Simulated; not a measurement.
Mc, configuration [Rn] 5f14 6d10 7s2 7p(up 2.25, down 0.75) (fractional occupations, a model configuration). Method: scalar-relativistic Kohn-Sham, LDA (Slater exchange, Perdew-Wang correlation), spin-polarised, spherical densities, point nucleus; computed with a radial shooting solver on a logarithmic mesh with Libxc functionals.

Normalised radial functions P(r) = r R(r), r in bohr:

r          6d down    7s up  7s down
0.0009797   0.0000   0.0689   0.0696
0.001349    0.0001   0.0764   0.0772
0.001858    0.0002   0.0823   0.0831
0.002559    0.0004   0.0846   0.0854
0.003524    0.0009   0.0807   0.0815
0.004892    0.0022   0.0669   0.0676
0.006736    0.0048   0.0404   0.0408
0.009277    0.0104  -0.0004  -0.0004
0.01278     0.0220  -0.0516  -0.0521
0.01774     0.0454  -0.1000  -0.1010
0.02442     0.0859  -0.1159  -0.1171
0.03363     0.1476  -0.0700  -0.0707
0.04632     0.2190   0.0407   0.0411
0.06379     0.2555   0.1486   0.1501
0.08855     0.1757   0.1224   0.1236
0.1219     -0.0566  -0.0760  -0.0767
0.1679     -0.3064  -0.2185  -0.2207
0.2313     -0.2701  -0.0255  -0.0257
0.321       0.1627   0.2837   0.2866
0.4421      0.4959   0.1145   0.1155
0.6088      0.1978  -0.3587  -0.3624
0.8384     -0.5115  -0.3224  -0.3251
1.155      -0.9422   0.3058   0.3099
1.603      -0.8262   0.8003   0.8067
2.207      -0.4625   0.7395   0.7382
3.04       -0.1731   0.4000   0.3934
4.186      -0.0416   0.1307   0.1274
5.811      -0.0054   0.0223   0.0219
8.003      -0.0003   0.0018   0.0018
11.02      0.0000   0.0001   0.0001

6d down: eigenvalue -21.665 eV, 3 radial nodes at r = 0.114, 0.289, 0.669 bohr, <r> = 1.47 bohr, 90 % of the charge inside 2.17 bohr. 7s up: eigenvalue -19.297 eV, 6 radial nodes at r = 0.00925, 0.0417, 0.110, 0.237, 0.477, 1.00 bohr, <r> = 2.04 bohr, 90 % of the charge inside 2.94 bohr. 7s down: eigenvalue -18.843 eV, 6 radial nodes at r = 0.00925, 0.0417, 0.110, 0.237, 0.477, 1.00 bohr, <r> = 2.03 bohr, 90 % of the charge inside 2.92 bohr.

Run time: the run behind this needed 0.41 s on one thread (processor not recorded).
